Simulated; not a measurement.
Gas-phase electronic energies from the program, PBE0-D4/def2-TZVP geometries. CBS: MP2 limit from def2 TZ/QZ plus the TZ coupled-cluster correction, frozen cores. This one scheme is used for every species. DFT in def2-TZVPP. B3LYP here is the variant with VWN-RPA as its local correlation; programs differ in this. For Ge outer-core shells are correlated without core-valence functions, which leaves a few kJ/mol of doubt a bond. Scalar relativity is left out up to krypton. Each species was taken in one conformer, which may not be the lowest.

Consider the germylene formation by 1,1-elimination: `N#[C][GeH2][SH]` → `C#N` + `[SH][GeH]`.

`N#[C][GeH2][SH]`:

```xyz
7

N     1.007   -2.448   -0.368
C     0.506   -1.412   -0.408
Ge   -0.345    0.318   -0.440
S     0.598    1.622    1.069
H    -1.827    0.070   -0.156
H    -0.078    0.940   -1.809
H     0.141    0.909    2.112
```

`C#N`:

Cartesian coordinates in Å:
```
C 0.024 0.009 -0.001
N -1.053 -0.376 0.059
H 1.029 0.367 -0.058
```

`[SH][GeH]`:

Cartesian coordinates in Å:
```
S 0.564 -1.044 -0.534
Ge 0.290 0.160 1.317
H -0.189 -0.337 -1.391
H -0.665 1.222 0.608
```

```csv
level,ΔE (kJ/mol),difference from CCSD(T)/CBS
LDA (SPW92),133.6,15.6
PBE-D4,105.6,-12.4
revPBE-D4,99.8,-18.2
BLYP-D4,81.8,-36.2
r2SCAN-D4,124.0,6.0
B97M-V,122.8,4.8
PBE0-D4,122.5,4.5
B3LYP-D4,98.8,-19.2
r2SCANh-D4,127.0,9.0
r2SCAN0-D4,131.4,13.4
ωB97X-V,130.5,12.5
ωB97M-V,113.7,-4.3
B2PLYP,110.0,-8.0
PBE-QIDH,140.4,22.4
PBE,99.5,-18.5
revPBE,86.1,-31.9
BLYP,69.4,-48.6
r2SCAN,122.3,4.3
PBE0,117.0,-1.0
B3LYP,89.1,-28.9
r2SCANh,125.1,7.1
r2SCAN0,129.4,11.4
CAM-B3LYP,109.7,-8.3
LC-ωPBE,140.0,22.0
RPA@PBE/def2-TZVPP,117.7,-0.3
HF/def2-SVP,114.9,-3.1
MP2/def2-SVP,136.0,18.0
CCSD/def2-SVP,116.2,-1.8
CCSD(T)/def2-SVP,116.9,-1.1
HF/def2-TZVPP,112.8,-5.2
MP2/def2-TZVPP,144.3,26.3
SCS-MP2/def2-TZVPP,134.3,16.3
CCSD/def2-TZVPP,128.3,10.3
CCSD(T)/def2-TZVPP,129.9,11.9
HF/def2-QZVPP,111.6,-6.4
MP2/def2-QZVPP,137.0,19.0
SCS-MP2/def2-QZVPP,128.5,10.5
HF/CBS(def2),111.4,-6.6
MP2/CBS(def2),132.3,14.3
CCSD/CBS(def2),116.4,-1.6
CCSD(T)/CBS,118.0,0
```

Largest T1 diagnostic among the species: 0.015.

The D4 term adds +9.8 kJ/mol with B3LYP and +5.4 kJ/mol with PBE0; it sums over pairs of atoms, weighted by their polarisabilities, and B3LYP, whose exchange is more repulsive, gets the larger term. From r2SCAN to r2SCAN0 (25 % exact exchange), in def2-TZVPP and without D4, ΔE moves by +7.1 kJ/mol.

CCSD(T)/CBS has its own doubt, a few kJ/mol and more with outer-core shells, so smaller differences from it don't rank the levels.

Wall times of runs on species here (3 to 7 atoms): BLYP-D4/def2-TZVPP single point (3 runs), 0.3 to 1.2 s each; CCSD(T)/def2-SVP single point (3 runs), 0.25 to 2.6 s each; r2SCAN-D4/def2-TZVPP single point (3 runs), 0.6 to 2.6 s each; B97M-V/def2-TZVPP single point (3 runs), 0.85 to 4.2 s each; PBE0-D4/def2-TZVP relaxation (3 runs), 1.3 to 15 s each; CCSD(T)/def2-QZVPP single point (2 runs), 3.6 to 65 s each. They ran on 2 threads of Intel Xeon 6975P-C (where recorded). Some hosts were shared, so the times are rough. The program was a development build.
